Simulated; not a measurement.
Species: Cm3+. Configuration: [Rn] 5f7 (the NIST ground configuration).

Calculated with a radial shooting solver on a logarithmic mesh with Libxc functionals: Dirac Kohn-Sham, PBE, spin-unpolarised, spherical densities, finite nucleus; open shells fill j = l - 1/2 first; Fermi nuclear charge, rms radius 5.8153 fm.

Energy parts (eV):
total: -852752.63
kinetic: 1068284.32
electron-nucleus: -2220616.78
Hartree: 313662.21
exchange-correlation: -14082.37

Orbitals (lengths in bohr, moments of r in powers of bohr):
orbital  occ.  eigenvalue (eV)       <r^4>  small-component weight
1s1/2       2        -128385.1   1.560e-07                1.41e-01
2s1/2       2        -24395.66  0.00002069                3.34e-02
2p1/2       2        -23590.06  0.00001164                3.37e-02
2p3/2       4        -18851.02  0.00002368                2.79e-02
3s1/2       2        -6262.244   0.0007343                1.16e-02
3p1/2       2        -5888.021   0.0006163                1.15e-02
3p3/2       4        -4783.937    0.001033                9.85e-03
3d3/2       4        -4188.722   0.0006461                9.74e-03
3d5/2       6        -3970.238   0.0007469                9.33e-03
4s1/2       2        -1654.704     0.01458                4.26e-03
4p1/2       2        -1482.423     0.01465                4.17e-03
4p3/2       4        -1188.406     0.02326                3.52e-03
4d3/2       4        -913.8832     0.02379                3.30e-03
4d5/2       6        -860.5985     0.02695                3.15e-03
4f5/2       6        -499.1583     0.02668                2.81e-03
4f7/2       8        -484.7726     0.02832                2.75e-03
5s1/2       2        -394.7576      0.2491                1.43e-03
5p1/2       2        -325.4548      0.2926                1.33e-03
5p3/2       4        -252.3197      0.4696                1.10e-03
5d3/2       4        -150.3758      0.7559                8.92e-04
5d5/2       6        -139.4579      0.8696                8.40e-04
6s1/2       2         -79.2792       5.833                3.52e-04
6p1/2       2         -58.6552       9.100                2.85e-04
6p3/2       4         -46.5282       16.15                2.13e-04
5f5/2       6         -30.9293       5.939                4.25e-04
5f7/2       1         -29.5172       6.708                4.05e-04

The highest occupied level is 5f7/2 at -29.517 eV. For comparison, the ionisation energy in NIST's Atomic Spectra Database is 37.7 eV (semi-empirical). In exact Kohn-Sham theory the highest level is minus the ionisation energy, but local and semilocal functionals leave it too shallow, through self-interaction and a potential that decays too fast; potentials with the right tail come closer. The density falls to 0.001 e/bohr^3 at r = 3.46 bohr. Summed over all electrons, <r^2> = 50.22 bohr^2, which gives a Langevin (diamagnetic) susceptibility term of -39.8 x 10^-6 cm^3/mol.

Beside tabulated values, note that spin-unpolarised runs miss the spin-polarisation part of the exchange energy of open shells.

Timing: the run behind this took 0.26 s (wall time) on one thread (processor not recorded).
